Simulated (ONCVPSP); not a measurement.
# Plane-wave convergence, ONCV potential for Ra (Z = 88)

ONCVPSP 4.0.1 input, shortened (lines: element, Z, core and valence counts, functional; n l f; lmax; l rc ep ncon nbas qcut; lloc lpopt rc5 dvloc0; l nproj debl; icmod fcfact rcfact), PW91, fully relativistic:

```
  Ra 88.00   13    3  -109134      upf
    1    0    2.00
    2    0    2.00
    2    1    6.00
    3    0    2.00
    3    1    6.00
    3    2   10.00
    4    0    2.00
    4    1    6.00
    4    2   10.00
    4    3   14.00
    5    0    2.00
    5    1    6.00
    5    2   10.00
    6    0    2.00
    6    1    6.00
    7    0    1.00
    2
    0    3.10    0.00    4    9    4.10
    1    3.30    0.00    3    7    4.90
    2    3.00    0.04    4    8    3.10
    4    4    2.55   -1.00
    0    2    2.70
    1    2    2.10
    2    2    3.00
    0    0.00    0.00
```

Open shells are filled in proportion to 2j + 1.

In the d channel the program set the typed energies aside and used 0.050, 3.050 Ha (j = l + 1/2; the other j can differ).

Question: For each optimised wave give the share of its norm inside rc, the residual kinetic energy above qcut (Ha) and the cutoffs (Ha) for errors of 10, 1, 0.1 and 0.01 mHa per electron.

Answer:

```json
{"wave": "6s", "norm inside rc": "0.986", "residual KE": "4.7e-07", "10 mHa": "1.7", "1 mHa": "4.7", "0.1 mHa": "6.2", "0.01 mHa": "7.1"}
{"wave": "7s", "norm inside rc": "0.177", "residual KE": "2.7e-06", "10 mHa": "1.7", "1 mHa": "4.9", "0.1 mHa": "6.5", "0.01 mHa": "7.7"}
{"wave": "6p j=3/2", "norm inside rc": "0.927", "residual KE": "1.5e-08", "10 mHa": "2.4", "1 mHa": "5.1", "0.1 mHa": "7.5", "0.01 mHa": "8.9"}
{"wave": "p projector 2 j=3/2", "norm inside rc": "0.180", "residual KE": "1.2e-07", "10 mHa": "3.6", "1 mHa": "7.1", "0.1 mHa": "8.9", "0.01 mHa": "10.4"}
{"wave": "6p j=1/2", "norm inside rc": "0.968", "residual KE": "6.8e-09", "10 mHa": "3.3", "1 mHa": "4.4", "0.1 mHa": "5.3", "0.01 mHa": "6.7"}
{"wave": "p projector 2 j=1/2", "norm inside rc": "0.184", "residual KE": "9.8e-08", "10 mHa": "3.6", "1 mHa": "4.5", "0.1 mHa": "8.4", "0.01 mHa": "10.2"}
{"wave": "d projector 1 j=5/2", "norm inside rc": "0.169", "residual KE": "1.4e-05", "10 mHa": "2.2", "1 mHa": "3.2", "0.1 mHa": "4.0", "0.01 mHa": "6.7"}
{"wave": "d projector 2 j=5/2", "norm inside rc": "0.191", "residual KE": "6.1e-02", "10 mHa": "6.0", "1 mHa": "9.3", "0.1 mHa": "29.1", "0.01 mHa": "34.8"}
{"wave": "d projector 1 j=3/2", "norm inside rc": "0.450", "residual KE": "2.0e-05", "10 mHa": "2.4", "1 mHa": "3.4", "0.1 mHa": "4.2", "0.01 mHa": "6.0"}
{"wave": "d projector 2 j=3/2", "norm inside rc": "0.196", "residual KE": "7.7e-02", "10 mHa": "5.9", "1 mHa": "8.5", "0.1 mHa": "21.4", "0.01 mHa": "33.7"}
```

The occupied waves need 5.1 Ha and 7.5 Ha for 1 and 0.1 mHa.

The ONCVPSP run behind this needed 7.5 s of wall time on one thread (processor not recorded).
